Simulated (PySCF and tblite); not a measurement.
Computed ¹H and ¹³C shifts (ppm) of 4 molecules with 8 carbons each, averaged over conformers at 298.15 K: GIAO PBE0/pcSseg-1 (IEF-PCM, chloroform) on GFN2-xTB geometries, unscaled, against TMS (¹H), TMS (¹³C) at the same level; H on other atoms than carbon is left out (PySCF, tblite).

P. ¹H: 7.92 (2H), 7.75 (2H), 7.65 (1H), 3.97 (2H), 2.47 (3H) ¹³C: 148.9 (1C), 134.7 (2C), 134.7 (2C), 133.1 (1C), 60.8 (1C), 38.3 (1C)
Q. ¹H: 9.07 (1H), 8.06 (1H), 7.84 (1H), 7.55 (1H), 0.31 (9H) ¹³C: 175.4 (1C), 156.0 (1C), 141.7 (1C), 135.8 (1C), 129.3 (1C), -1.1 (3C)
R. ¹H: 7.63 (2H), 7.00 (1H), 6.81 (2H), 3.14 (6H) ¹³C: 154.1 (1C), 135.5 (2C), 120.4 (1C), 115.3 (2C), 42.8 (2C)
S. ¹H: 8.91 (2H), 7.67 (2H), 0.32 (9H) ¹³C: 158.2 (1C), 155.1 (2C), 134.7 (2C), -1.0 (3C)

The molecules:
1. N,N-dimethylaniline, C₈H₁₁N, SMILES CN(C)c1ccccc1
2. C8H11N, SMILES CNCc1ccccc1
3. C8H13NSi, SMILES C[Si](C)(C)c1ccccn1
4. C₈H₁₃NSi, SMILES C[Si](C)(C)c1ccncc1

Task: Which spectrum belongs to which molecule?

Result: P is 2; Q is 3; R is 1; S is 4.

Assigned:
1. [CH3:1][N:2]([CH3:3])[c:4]1[cH:5][cH:6][cH:7][cH:8][cH:9]1: ¹³C: 154.1 (C4), 135.5 (C6/C8), 120.4 (C7), 115.3 (C5/C9), 42.8 (C1/C3) ppm.
2. [CH3:1][NH:2][CH2:3][c:4]1[cH:5][cH:6][cH:7][cH:8][cH:9]1: ¹³C: 148.9 (C4), 134.7 (C5/C9), 134.7 (C6/C8), 133.1 (C7), 60.8 (C3), 38.3 (C1) ppm.
3. [CH3:1][Si:2]([CH3:3])([CH3:4])[c:5]1[cH:6][cH:7][cH:8][cH:9][n:10]1: ¹³C: 175.4 (C5), 156.0 (C9), 141.7 (C7), 135.8 (C6), 129.3 (C8), -1.1 (C1/C3/C4) ppm.
4. [CH3:1][Si:2]([CH3:3])([CH3:4])[c:5]1[cH:6][cH:7][n:8][cH:9][cH:10]1: ¹³C: 158.2 (C5), 155.1 (C7/C9), 134.7 (C6/C10), -1.0 (C1/C3/C4) ppm.

Unscaled shifts at such levels can be off by 15 ppm or more for ¹³C and 0.8 ppm for ¹H.

For scale, the study of CN(C)c1ccccc1 took 35 s on 1 thread of Arm Neoverse V1, shared host (rough), launched as `OMP_NUM_THREADS=1 python ens_run.py task.json out`.
